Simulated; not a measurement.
The same isomerisation along the group O, S, Se.

Isolated molecules relaxed with PBE0-D4/def2-TZVP; ΔE leaves out vibrations. CCSD(T)/CBS is the MP2 limit (def2-TZVPP, def2-QZVPP) plus CCSD(T) − MP2 in def2-TZVPP, frozen cores. Functionals use def2-TZVPP. B3LYP here is the variant with VWN-RPA as its local correlation; programs differ in this. For Se outer-core shells are correlated without core-valence functions, which leaves a few kJ/mol of doubt a bond. Scalar relativity is left out up to krypton. Each species was taken in one conformer, which may not be the lowest.

```tsv
reaction	B3LYP-D4 (kJ/mol)	MP2/CBS(def2) (kJ/mol)
`CC1=CO1` → `C=C=CO`	-181	-189
`CC1=CS1` → `C=C=CS`	-67	-34
`CC1=C[Se]1` → `C=C=C[SeH]`	-38	-3
```

**Question.** Give the CCSD(T)/CBS values in the same order. (Best estimate.)

**Answer.** The calculation gave: -178, -50, -22 kJ/mol.

Largest T1 diagnostic: 0.029, for `CC1=CO1`, so its coupled-cluster energy is less sure.

Wall times of runs on species here (8 atoms): PBE0-D4/def2-TZVPP single point (6 runs), 2 to 3.5 s each; PBE0-D4/def2-TZVP vibrational analysis (6 runs), 76 s to 2.5 min each. They ran on 2 threads of Arm Neoverse V1 or Arm Neoverse V2. The hosts were shared with other jobs. The program was a development build.
